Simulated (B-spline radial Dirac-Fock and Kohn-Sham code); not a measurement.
# Compton profile of Th⁷⁵⁺

System: Th⁷⁵⁺, [Ne] 3s2 3p3.

These are calculated numbers from a radial B-spline solver; the model is the impulse approximation on Dirac-Fock orbitals of the configuration average with a finite nucleus. pz is in atomic units of momentum; subshell profiles are per electron, for a selection of subshells; open shells are spread over both j values by their weights.

```tsv
pz	J total	J 1s1/2	J 2s1/2	J 3s1/2	J 3p3/2
0	0.3669	0.00768	0.0271	0.0543	0.0347
0.79	0.3658	0.00768	0.0270	0.0538	0.0347
1.1	0.3648	0.00768	0.0270	0.0533	0.0347
1.6	0.3624	0.00768	0.0269	0.0522	0.0347
2.2	0.3584	0.00767	0.0267	0.0505	0.0347
3.2	0.3493	0.00766	0.0262	0.0466	0.0345
4.5	0.3332	0.00764	0.0255	0.0402	0.0339
6.3	0.3051	0.00760	0.0240	0.0303	0.0320
8.9	0.2590	0.00751	0.0213	0.0176	0.0268
13	0.1923	0.00732	0.0163	0.00698	0.0155
18	0.1381	0.00701	0.0105	0.00494	0.00555
25	0.09494	0.00646	0.00474	0.00412	0.00199
35	0.05598	0.00554	0.00136	0.00135	0.00177
50	0.02575	0.00413	0.000673	0.000203	0.000812
71	0.01068	0.00255	0.000598	0.000161	0.000182
```

J(0) = 0.3669. The 3s1/2 subshell gives the largest part, 30 %.

Mean momentum ⟨p⟩ by subshell (a.u.): 1s1/2 107, 2s1/2 38.5, 2p1/2 49.8, 2p3/2 40.8, 3s1/2 20.9, 3p1/2 24.7, 3p3/2 22.1.
